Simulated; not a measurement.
Mulliken charges of `CC#[C][Zn][Cl]` from r2SCAN/def2-TZVPP (PBE0-D4/def2-TZVP geometry).

```csv
atom,x (Å),y (Å),z (Å),charge (e)
C1,0.282,-1.363,1.072,-0.243
C2,0.049,-0.239,0.188,0.349
C3,-0.145,0.701,-0.551,-0.443
Zn4,-0.442,2.136,-1.680,0.424
Cl5,-0.778,3.759,-2.956,-0.331
H6,-0.227,-1.218,2.028,0.081
H7,-0.089,-2.290,0.628,0.081
H8,1.349,-1.486,1.271,0.081
```

Problem. By hand: the dipole of these point charges (1 e Å = 4.8032 D).

Solution. Σ q r = (0.167, -0.806, 0.633) e Å, of length 1.038 e Å = 4.99 D.

Problem. How does the dipole of the full density compare? (Estimate.)

Solution. Computed: (0.105, -0.508, 0.400) e Å, 3.15 D; the point charges give 1.58 times that, at 0° from its direction.

Point charges leave out the atoms' own dipoles, such as those of lone pairs, and Mulliken's split depends on the basis, so the two needn't agree.

Wall-clock times of runs on this molecule (8 atoms): PBE0-D4/def2-TZVPP single point, 3.2 s; PBE0-D4/def2-TZVP relaxation, 24 s; PBE0-D4/def2-TZVP vibrational analysis, 1.9 min. They ran on 4 threads of Arm Neoverse V2. The hosts were shared with other jobs. The program was a development build.
